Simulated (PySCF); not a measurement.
Here is a job for PySCF.
```python
from pyscf import gto, scf, dft, solvent

mol = gto.M(
    atom='''
B     0.135673    0.404100    0.138318
C    -1.091938   -0.555223    0.310752
C    -1.519506   -1.050113    1.465671
H    -1.629165   -0.855820   -0.582863
H    -2.362155   -1.721519    1.543083
H    -1.027672   -0.820118    2.398877
C     1.044359    0.375844   -1.136144
C     0.980529   -0.522898   -2.111831
H     1.803859    1.148640   -1.228059
H     1.637924   -0.507483   -2.969047
H     0.262067   -1.326738   -2.092357
N     0.435054    1.316930    1.140317
H    -0.100273    1.402036    1.987757
H     1.211010    1.956325    1.098110
''',
    basis='6-31g',
    charge=0,
    spin=0,
    verbose=4,
)

mf = dft.RKS(mol)
mf.xc = 'pbe0'
mf = mf.PCM()
mf.with_solvent.method = 'C-PCM'
mf.with_solvent.eps = 46.826
mf.kernel()
```

Question: Give the nuclear repulsion energy at the level PBE0/6-31G, C-PCM(dimethylsulfoxide) (PySCF).

Answer: 197.2125 Eh

Question: What is the computed number of basis functions (PBE0/6-31G, C-PCM(dimethylsulfoxide))?

Answer: 70

Question: Predict the HOMO energy from PBE0/6-31G, C-PCM(dimethylsulfoxide).

Answer: -7.18 eV

Question: Estimate the Mulliken (on the basis functions themselves) charges in atom order that PBE0/6-31G, C-PCM(dimethylsulfoxide) returns for this input.

Answer: B1 0.55, C2 -0.29, C3 -0.40, H4 0.16, H5 0.17, H6 0.17, C7 -0.28, C8 -0.40, H9 0.15, H10 0.17, H11 0.17, N12 -0.86, H13 0.35, H14 0.35

Question: What dipole moment does PBE0/6-31G, C-PCM(dimethylsulfoxide) give?

Answer: 1.92 D

Question: What is the computed total energy (PBE0/6-31G, C-PCM(dimethylsulfoxide))?

Answer: -236.5083 Eh
